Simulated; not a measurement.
Species: Rn. Configuration: [Rn]. Method: non-relativistic Kohn-Sham, PBE, spin-polarised, spherical densities, point nucleus; relativity is left out, which matters for an element this heavy; computed with a radial shooting solver on a logarithmic mesh with Libxc functionals.

Normalised radial functions P(r) = r R(r), r in bohr:

r              5p       6s       6p
0.001965   0.0053   0.0392   0.0018
0.0031     0.0126   0.0557   0.0042
0.004892   0.0289   0.0740   0.0096
0.007656   0.0628   0.0868   0.0208
0.01208    0.1281   0.0793   0.0424
0.01906    0.2308   0.0295   0.0764
0.03007    0.3325  -0.0668   0.1100
0.04744    0.2940  -0.1412   0.0970
0.07485   -0.0548  -0.0494  -0.0189
0.1181    -0.4712   0.1728  -0.1558
0.1863    -0.1268   0.0826  -0.0374
0.294      0.6788  -0.2731   0.2236
0.4638     0.0623   0.0363  -0.0130
0.7318    -1.1751   0.4178  -0.3540
1.145     -0.9156  -0.2485   0.0870
1.807     -0.2017  -0.8143   0.6727
2.851     -0.0112  -0.5004   0.5983
4.499     -0.0001  -0.1085   0.2247
7.098     0.0000  -0.0070   0.0352

5p: eigenvalue -119.98 eV, 3 radial nodes at r = 0.0710, 0.199, 0.473 bohr, <r> = 0.909 bohr, 90 % of the charge inside 1.30 bohr. 6s: eigenvalue -16.826 eV, 5 radial nodes at r = 0.0223, 0.0830, 0.205, 0.452, 1.01 bohr, <r> = 2.11 bohr, 90 % of the charge inside 3.05 bohr. 6p: eigenvalue -7.830 eV, 4 radial nodes at r = 0.0709, 0.197, 0.458, 1.08 bohr, <r> = 2.53 bohr, 90 % of the charge inside 3.75 bohr.

Run time: the run behind this needed 0.25 s (wall time) on one thread (processor not recorded).
